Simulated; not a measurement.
The gradient vanishes at this geometry of OsO2 (point group C2v).

```xyz
3

Os     0.0007     0.0029    -0.4269
O      1.5584    -0.0173     0.2158
O     -1.5591     0.0142     0.2111
```
Charge 0, spin multiplicity 1.

Minimum or saddle, according to CAM-B3LYP/def2-TZVP with def2 ECPs, unrestricted as run?

Minimum. Vibrational wavenumbers (cm⁻¹): 176, 1002, 1071. At this level the state lies 5.31 kcal/mol above the end found at multiplicity 3. With <S²> = 0.97, this M_S = 0 solution mixes singlet and triplet and is not a pure singlet. Spin–orbit coupling is left out, which matters for heavy atoms.
